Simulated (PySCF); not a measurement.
Isomers of C8H11N, mass 121.089 u with the commonest isotopes. Theory: PBE0/pcSseg-1 in PySCF (dipole) on a GFN2-xTB geometry, gas phase. One conformer each, none proved a minimum here; rigid rotors.

Problem. Order these by dipole moment, smallest first.
A. `[CH3:1]/[CH:2]=[CH:3]/[C:4]([C:5]#[N:6])=[CH:7]\[CH2:8][CH3:9]` with C2–C3–C4–C5 -1°, C4–C7–C8–C9 -120°
B. `[CH3:1][CH2:2][CH2:3][c:4]1[cH:5][cH:6][cH:7][n:8][cH:9]1` with C1–C2–C3–C4 180°, C2–C3–C4–C5 89° (3-propylpyridine)
C. `[CH3:1][CH2:2][c:3]1[cH:4][cH:5][cH:6][cH:7][c:8]1[NH2:9]` with C1–C2–C3–C4 -94°

Solution. C (1.81 D), B (2.51 D), A (4.46 D).

Problem. Order these by rotational constant B, smallest first.
A. `[CH3:1]/[CH:2]=[CH:3]/[C:4]([C:5]#[N:6])=[CH:7]\[CH2:8][CH3:9]` with C2–C3–C4–C5 -1°, C4–C7–C8–C9 -120°
B. `[CH3:1][CH:2]1[CH2:3][C:4](=[CH:5][CH2:6][C:7]#[N:8])[CH2:9]1` with C4–C5–C6–C7 -106°
C. `[CH3:1][CH2:2][c:3]1[cH:4][cH:5][cH:6][cH:7][c:8]1[NH2:9]` with C1–C2–C3–C4 -94°
D. `[CH3:1][CH:2]([CH3:3])[c:4]1[cH:5][cH:6][cH:7][cH:8][n:9]1` with C1–C2–C4–C5 119° (2-isopropylpyridine)
E. `[CH3:1][CH2:2][CH2:3][c:4]1[cH:5][cH:6][cH:7][n:8][cH:9]1` with C1–C2–C3–C4 180°, C2–C3–C4–C5 89°

Solution. B (765.9 MHz), E (881.6 MHz), A (968.7 MHz), D (1150 MHz), C (1452 MHz).

Problem. Order these by rotational constant C, largest first.
A. `[CH3:1]/[CH:2]=[CH:3]/[C:4]([C:5]#[N:6])=[CH:7]\[CH2:8][CH3:9]` with C2–C3–C4–C5 -1°, C4–C7–C8–C9 -120°
B. `[CH3:1][CH:2]1[CH2:3][C:4](=[CH:5][CH2:6][C:7]#[N:8])[CH2:9]1` with C4–C5–C6–C7 -106°
C. `[CH3:1][CH2:2][CH2:3][c:4]1[cH:5][cH:6][cH:7][n:8][cH:9]1` with C1–C2–C3–C4 180°, C2–C3–C4–C5 89°
D. `[CH3:1][CH:2]([CH3:3])[c:4]1[cH:5][cH:6][cH:7][cH:8][n:9]1` with C1–C2–C4–C5 119° (2-isopropylpyridine)
E. `[CH3:1][CH2:2][c:3]1[cH:4][cH:5][cH:6][cH:7][c:8]1[NH2:9]` with C1–C2–C3–C4 -94°

Solution. D (1058 MHz), E (1013 MHz), C (791.1 MHz), B (720.9 MHz), A (680.5 MHz).

```json
{"SMILES": "C/C=C/C(C#N)=C\\CC", "point group": "C1", "Ia (u·Å²)": "254.95", "Ib (u·Å²)": "521.72", "Ic (u·Å²)": "742.61", "κ": "-0.56", "μa (D)": "1.67", "μb (D)": "4.12", "μc (D)": "0.39"}
{"SMILES": "CC1CC(=CCC#N)C1", "point group": "C1", "Ia (u·Å²)": "135.59", "Ib (u·Å²)": "659.87", "Ic (u·Å²)": "701.09", "κ": "-0.97", "μa (D)": "3.31", "μb (D)": "2.49", "μc (D)": "1.63"}
{"SMILES": "CCCc1cccnc1", "point group": "C1", "Ia (u·Å²)": "112.55", "Ib (u·Å²)": "573.23", "Ic (u·Å²)": "638.84", "κ": "-0.95", "μa (D)": "1.63", "μb (D)": "1.90", "μc (D)": "0.16"}
{"SMILES": "CCc1ccccc1N", "point group": "C1", "Ia (u·Å²)": "192.34", "Ib (u·Å²)": "348.01", "Ic (u·Å²)": "498.97", "κ": "-0.46", "μa (D)": "1.21", "μb (D)": "1.04", "μc (D)": "0.84"}
{"SMILES": "CC(C)c1ccccn1", "point group": "Cs", "Ia (u·Å²)": "146.22", "Ib (u·Å²)": "439.30", "Ic (u·Å²)": "477.81", "κ": "-0.92", "μa (D)": "1.06", "μb (D)": "1.42", "μc (D)": "0.00"}
```

Timing: 5 timed runs behind this (PBE0/pcSseg-1 NMR shielding; inputs of 20 atoms) took 38 to 62 s of wall time each (median 51 s), on one thread of Arm Neoverse N1 (where recorded). Some hosts were shared with other jobs.
